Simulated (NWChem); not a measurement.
System: C₂H₄BF₂N; SMILES of its parts C(#N)C.FBF

Input file for NWChem:

```
start job
memory heap 200 mb stack 900 mb global 1100 mb
geometry units angstroms noautoz
  B      0.470900    -1.400377     0.342608
  H      1.341654    -1.637053    -0.480420
  F      0.883393    -1.204275     1.623837
  F     -0.686545    -2.103975     0.222018
  C     -0.541730     2.585747    -1.025121
  C     -0.242698     1.256586    -0.538092
  N     -0.005327     0.201963    -0.148083
  H     -1.594603     2.639281    -1.336936
  H      0.102562     2.822280    -1.883974
  H     -0.364633     3.320789    -0.226902
end
basis spherical
  B library def2-svp
  H library def2-svp
  F library def2-svp
  C library def2-svp
  N library def2-svp
end
dft
  xc b3lyp
  iterations 150
  grid coarse
end
task dft gradient
```

Parts of the log:

```
             Northwest Computational Chemistry Package (NWChem) 7.3.0
             --------------------------------------------------------

 C1  symmetry detected

                             Geometry "geometry" -> ""
                             -------------------------

 Output coordinates in angstroms (scale by  1.889725989 to convert to a.u.)

  No.       Tag          Charge          X              Y              Z
 ---- ---------------- ---------- -------------- -------------- --------------
    1 B                    5.0000     0.00056743     1.34047138     0.41657722
    2 H                    1.0000    -0.00047358     1.35305751     1.63782398
    3 F                    9.0000     1.14907778     1.73847305    -0.19389216
    4 F                    9.0000    -1.13979216     1.75665091    -0.19632214
    5 C                    6.0000     0.00158379    -2.96139380    -0.11185599
    6 C                    6.0000    -0.00618043    -1.52024376     0.01586491
    7 N                    7.0000    -0.01006561    -0.37531264     0.11485643
    8 H                    1.0000    -0.89254527    -3.29083431    -0.66016083
    9 H                    1.0000     0.00573886    -3.42445019     0.88526488
   10 H                    1.0000     0.89891142    -3.27923176    -0.66193400

 Effective nuclear repulsion energy (a.u.)     205.0337278951

                                 NWChem DFT Module
                                 -----------------

 Summary of "ao basis" -> "ao basis" (spherical)
 ------------------------------------------------------------------------------
       Tag                 Description            Shells   Functions and Types
 ---------------- ------------------------------  ------  ---------------------
 B                          def2-svp                 6       14   3s2p1d
 H                          def2-svp                 3        5   2s1p
 F                          def2-svp                 6       14   3s2p1d
 C                          def2-svp                 6       14   3s2p1d
 N                          def2-svp                 6       14   3s2p1d

            General Information
            -------------------
          SCF calculation type: DFT
          Wavefunction type:  closed shell.
          No. of atoms     :    10
          No. of electrons :    46
           Alpha electrons :    23
            Beta electrons :    23
          Charge           :     0
          Spin multiplicity:     1
          Use of symmetry is: off; symmetry adaption is: off
          Maximum number of iterations: 150
          AO basis - number of functions:   104
                     number of shells:    48
          Convergence on energy requested:  1.00D-06
          Convergence on density requested:  1.00D-05
          Convergence on gradient requested:  5.00D-04

              XC Information
              --------------
                         B3LYP Method XC Potential
                     Hartree-Fock (Exact) Exchange  0.200
                        Slater Exchange Functional  0.800 local
                    Becke 1988 Exchange Functional  0.720 non-local
              Lee-Yang-Parr Correlation Functional  0.810
                  VWN I RPA Correlation Functional  0.190 local

             Grid Information
             ----------------
          Grid used for XC integration:  coarse
          Radial quadrature: Mura-Knowles
          Angular quadrature: Lebedev.
          Tag              B.-S. Rad. Rad. Pts. Rad. Cut. Ang. Pts.
          ---              ---------- --------- --------- ---------
          B                   0.85       35          11.0       302
          H                   0.35       35          12.0       302
          F                   0.50       35          13.0       302
          C                   0.70       35          12.0       302
          N                   0.65       35           9.0       302
          Grid pruning is: on
          Number of quadrature shells:   350
          Spatial weights used:  Erf1

      Superposition of Atomic Density Guess
      -------------------------------------

 Sum of atomic energies:        -354.57993609

      Non-variational initial energy
      ------------------------------

 Total energy =    -356.989496
 1-e energy   =    -893.792494
 2-e energy   =     331.769271
 HOMO         =      -0.399716
 LUMO         =       0.041838

   convergence    iter        energy       DeltaE   RMS-Dens  Diis-err
 ---------------- ----- ----------------- --------- --------- ---------
 d= 0,ls=0.0,diis     1   -357.5992785507 -5.63D+02  1.71D-02  1.07D+00
 d= 0,ls=0.0,diis     2   -357.4291833173  1.70D-01  9.71D-03  3.05D+00
 d= 0,ls=0.0,diis     3   -357.7223351488 -2.93D-01  2.82D-03  1.80D-01
 d= 0,ls=0.0,diis     4   -357.7344898479 -1.22D-02  1.20D-03  6.52D-02
 d= 0,ls=0.0,diis     5   -357.7408318345 -6.34D-03  2.06D-04  7.48D-04
  Resetting Diis
 d= 0,ls=0.0,diis     6   -357.7409073440 -7.55D-05  4.27D-05  2.99D-05
 d= 0,ls=0.0,diis     7   -357.7409112532 -3.91D-06  1.46D-05  1.44D-06
 d= 0,ls=0.0,diis     8   -357.7409112627 -9.50D-09  7.01D-06  1.36D-06

         Total DFT energy =     -357.740911262688
      One electron energy =     -898.269910420818
           Coulomb energy =      379.734324502889
    Exchange-Corr. energy =      -44.239053239901
 Nuclear repulsion energy =      205.033727895141

 Numeric. integr. density =       45.999997190626

                       DFT Final Molecular Orbital Analysis
                       ------------------------------------

 Vector   21  Occ=2.000000D+00  E=-3.591512D-01
              MO Center=  9.2D-03,  1.5D+00, -1.6D-01, r^2= 2.5D+00
   Bfn.  Coefficient  Atom+Function         Bfn.  Coefficient  Atom+Function
  ----- ------------  ---------------      ----- ------------  ---------------
    24      0.357844   3 F  py               38     -0.355078   4 F  py
    25      0.278395   3 F  pz               39     -0.278931   4 F  pz
    27     -0.250662   3 F  py               41      0.248695   4 F  py
    28     -0.192615   3 F  pz               42      0.192912   4 F  pz
    65     -0.134989   6 C  px               79      0.131303   7 N  px

 Vector   22  Occ=2.000000D+00  E=-3.461628D-01
              MO Center=  4.9D-03,  1.6D+00, -1.6D-01, r^2= 2.0D+00
   Bfn.  Coefficient  Atom+Function         Bfn.  Coefficient  Atom+Function
  ----- ------------  ---------------      ----- ------------  ---------------
    37      0.354917   4 F  px               23      0.350980   3 F  px
    25      0.240294   3 F  pz               39     -0.239202   4 F  pz
    40     -0.228903   4 F  px               26     -0.226200   3 F  px
    24     -0.218460   3 F  py               38      0.212469   4 F  py
    28     -0.167967   3 F  pz               42      0.167259   4 F  pz

 Vector   23  Occ=2.000000D+00  E=-2.890670D-01
              MO Center=  4.2D-04,  1.3D+00,  8.0D-01, r^2= 2.1D+00
   Bfn.  Coefficient  Atom+Function         Bfn.  Coefficient  Atom+Function
  ----- ------------  ---------------      ----- ------------  ---------------
    16      0.388136   2 H  s                15      0.368808   2 H  s
    25      0.286144   3 F  pz               39      0.286313   4 F  pz
     6     -0.270766   1 B  pz               28     -0.190056   3 F  pz
    42     -0.190102   4 F  pz               78     -0.186262   7 N  s
     2      0.138422   1 B  s                80      0.124882   7 N  py

 Vector   24  Occ=0.000000D+00  E=-3.277390D-02
              MO Center= -3.8D-02, -1.4D+00, -3.9D-02, r^2= 2.7D+00
   Bfn.  Coefficient  Atom+Function         Bfn.  Coefficient  Atom+Function
  ----- ------------  ---------------      ----- ------------  ---------------
    68      0.517631   6 C  px               91      0.494797   8 H  s
    65      0.472242   6 C  px               82     -0.469579   7 N  px
    79      0.411680   7 N  px              101     -0.400631  10 H  s
    54      0.257132   5 C  px               90      0.200125   8 H  s
   100     -0.160041  10 H  s                 7     -0.118493   1 B  px

 Vector   25  Occ=0.000000D+00  E=-3.243238D-02
              MO Center=  2.6D-02, -1.4D+00,  1.0D-01, r^2= 2.8D+00
   Bfn.  Coefficient  Atom+Function         Bfn.  Coefficient  Atom+Function
  ----- ------------  ---------------      ----- ------------  ---------------
    70      0.528266   6 C  pz               96     -0.516573   9 H  s
    84     -0.476398   7 N  pz               67      0.466424   6 C  pz
    81      0.409813   7 N  pz              101      0.342690  10 H  s
    56      0.254079   5 C  pz               95     -0.207280   9 H  s
    91      0.166096   8 H  s                16      0.164445   2 H  s

 Vector   26  Occ=0.000000D+00  E= 1.454726D-02
              MO Center=  8.5D-04, -3.1D+00, -1.2D-01, r^2= 4.6D+00
   Bfn.  Coefficient  Atom+Function         Bfn.  Coefficient  Atom+Function
  ----- ------------  ---------------      ----- ------------  ---------------
    50      2.395327   5 C  s                96     -1.090339   9 H  s
    91     -1.080233   8 H  s               101     -1.074419  10 H  s
    64     -0.990179   6 C  s                78      0.687993   7 N  s
    49      0.304245   5 C  s                55     -0.259494   5 C  py
    69     -0.213821   6 C  py               83     -0.188979   7 N  py

     Multipole analysis of the density
     ---------------------------------

     L   x y z        total         alpha         beta         nuclear
     -   - - -        -----         -----         ----         -------
     0   0 0 0     -0.000000    -23.000000    -23.000000     46.000000

     1   1 0 0     -0.002306     -0.001153     -0.001153      0.000000
     1   0 1 0     -3.272707     -1.636354     -1.636354      0.000000
     1   0 0 1     -0.068391     -0.034196     -0.034196     -0.000000

     2   2 0 0    -26.853420    -58.388588    -58.388588     89.923757
     2   1 1 0      0.003693      0.025984      0.025984     -0.048276
     2   1 0 1     -0.000014      0.002369      0.002369     -0.004751
     2   0 2 0    -18.093986   -306.462860   -306.462860    594.831734
     2   0 1 1      0.619880     -2.766914     -2.766914      6.153708
     2   0 0 2    -25.337642    -23.492658    -23.492658     21.647674

            General Information
            -------------------
          SCF calculation type: DFT
          Wavefunction type:  closed shell.
          No. of atoms     :    10
          No. of electrons :    46
           Alpha electrons :    23
            Beta electrons :    23
          Charge           :     0
          Spin multiplicity:     1
          Use of symmetry is: off; symmetry adaption is: off
          Maximum number of iterations: 150
          AO basis - number of functions:   104
                     number of shells:    48
          Convergence on energy requested:  1.00D-06
          Convergence on density requested:  1.00D-05
          Convergence on gradient requested:  5.00D-04

              XC Information
              --------------
                         B3LYP Method XC Potential
                     Hartree-Fock (Exact) Exchange  0.200
                        Slater Exchange Functional  0.800 local
                    Becke 1988 Exchange Functional  0.720 non-local
              Lee-Yang-Parr Correlation Functional  0.810
                  VWN I RPA Correlation Functional  0.190 local

             Grid Information
             ----------------
          Grid used for XC integration:  coarse
          Radial quadrature: Mura-Knowles
          Angular quadrature: Lebedev.
          Tag              B.-S. Rad. Rad. Pts. Rad. Cut. Ang. Pts.
          ---              ---------- --------- --------- ---------
          B                   0.85       35          11.0       302
          H                   0.35       35          12.0       302
          F                   0.50       35          13.0       302
          C                   0.70       35          12.0       302
          N                   0.65       35           9.0       302
          Grid pruning is: on
          Number of quadrature shells:   350
          Spatial weights used:  Erf1

          Convergence Information
          -----------------------
          Convergence aids based upon iterative change in
          total energy or number of iterations.
          Levelshifting, if invoked, occurs when the
          HOMO/LUMO gap drops below (HL_TOL):  1.00D-02
          DIIS, if invoked, will attempt to extrapolate
          using up to (NFOCK): 10 stored Fock matrices.

                    Damping( 0%)  Levelshifting(0.5)       DIIS
                  --------------- ------------------- ---------------
          dE  on:    start            ASAP                start
          dE off:    2 iters        150 iters           150 iters

                            NWChem DFT Gradient Module
                            --------------------------

  charge          =   0.00
  wavefunction    = closed shell

                         DFT ENERGY GRADIENTS

    atom               coordinates                        gradient
                 x          y          z           x          y          z
   1 B       0.001072   2.533124   0.787217   -0.000043  -0.001562  -0.003283
   2 H      -0.000895   2.556908   3.095039    0.000005  -0.000040   0.000519
   3 F       2.171442   3.285238  -0.366403   -0.002536  -0.001114   0.001155
   4 F      -2.153895   3.319589  -0.370995    0.002587  -0.001138   0.001187
   5 C       0.002993  -5.596223  -0.211377   -0.000053   0.003374   0.000335
   6 C      -0.011679  -2.872844   0.029980    0.000003  -0.000927   0.000087
   7 N      -0.019021  -0.709238   0.217047   -0.000010  -0.000300  -0.000066
   8 H      -1.686666  -6.218775  -1.247523    0.000502   0.000512   0.000281
   9 H       0.010845  -6.471273   1.672908    0.000010   0.000636  -0.000493
  10 H       1.698696  -6.196849  -1.250874   -0.000464   0.000559   0.000278
```

Level: B3LYP/def2-SVP. Coordinates come from a PBE0/def2-SVP optimisation.
